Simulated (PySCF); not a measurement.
Al2F6, neutral, multiplicity 1. Atoms are numbered in the order given.

```xyz
8

Al     0.0000     0.0000     1.3856
Al     0.0000     0.0000    -1.3856
F     -1.1726     0.0000     0.0000
F      0.0000    -1.4562     2.1496
F      0.0000     1.4562     2.1496
F      1.1726     0.0000     0.0000
F      0.0000    -1.4562    -2.1496
F      0.0000     1.4562    -2.1496
```

Geometry: r2SCAN-D4/def2-SVP. The isomer is the one that the SMILES or the coordinates give; other isomers of the formula were not compared.

Calculation: PySCF with HF/def2-TZVP.

ESP charges are fitted to the potential on shells at 1.4 to 2.0 van der Waals radii. Atomic charges (e):

```tsv
atom	ESP fit	IAO	Löwdin	Mulliken
Al1	1.45	1.79	-0.05	1.22
Al2	1.45	1.79	-0.05	1.22
F3	-0.43	-0.56	0.16	-0.38
F4	-0.51	-0.62	-0.06	-0.42
F5	-0.51	-0.62	-0.06	-0.42
F6	-0.43	-0.56	0.16	-0.38
F7	-0.51	-0.62	-0.06	-0.42
F8	-0.51	-0.62	-0.06	-0.42
```
